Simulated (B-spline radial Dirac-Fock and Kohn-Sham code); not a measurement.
**Form factor and incoherent scattering function of Hs⁹³⁺**

System: hassium as Hs⁹³⁺, [Ne] 3s2 3p3 (predicted ground configuration).

Input of the calculation (task.json; shells as n, l, electrons):

```json
{"items": [{
  "Z": 108,
  "q": 93,
  "cfg": [[1, 0, 2], [2, 0, 2], [2, 1, 6], [3, 0, 2], [3, 1, 3]],
  "A": 269,
  "rrms": 5.9666,
  "do": ["scatter"],
  "s": [0.0, 0.04, 0.05, 0.06, 0.08, 0.1, 0.13, 0.16, 0.21, 0.27, 0.35, 0.45, 0.58, 0.75, 0.96, 1.24, 1.6, 2.06, 2.65, 3.41, 4.4, 5.66, 7.29],
  "pz": [0, 0.1, 0.2, 0.3, 0.4, 0.5, 0.6, 0.8, 1.0, 1.2, 1.4, 1.6, 1.8, 2.0, 2.5, 3.0, 4.0, 5.0, 7.0, 10.0, 15.0, 20.0, 30.0, 40.0, 60.0, 100.0],
  "hv_scatter": [2000, 8047.8, 10000, 20000, 30000, 50000, 100000, 1000000]
}]}
```

Run with: `python xray_run.py task.json out`

Level of theory: configuration-average Dirac-Fock orbitals; a radial B-spline solver. f₀ is the Fourier transform of the spherical electron density, S the Waller-Hartree incoherent function, and s = sin θ/λ.

```csv
s (Å⁻¹),f₀,S
0,15.000,0.000
0.04,14.999,0.001
0.05,14.998,0.002
0.06,14.998,0.003
0.08,14.996,0.005
0.1,14.993,0.008
0.13,14.989,0.014
0.16,14.983,0.021
0.21,14.971,0.037
0.27,14.952,0.061
0.35,14.920,0.102
0.45,14.868,0.167
0.58,14.783,0.275
0.75,14.640,0.453
0.96,14.418,0.725
1.24,14.053,1.163
1.6,13.485,1.816
2.06,12.644,2.729
2.65,11.474,3.899
3.41,9.997,5.244
4.4,8.365,6.634
5.66,6.876,7.954
7.29,5.611,9.262
```

f₀ starts at the number of electrons, 15, and has fallen to half at s ≈ 5.13 Å⁻¹. The sum of ⟨r²⟩ over the electrons is 0.08891 bohr².
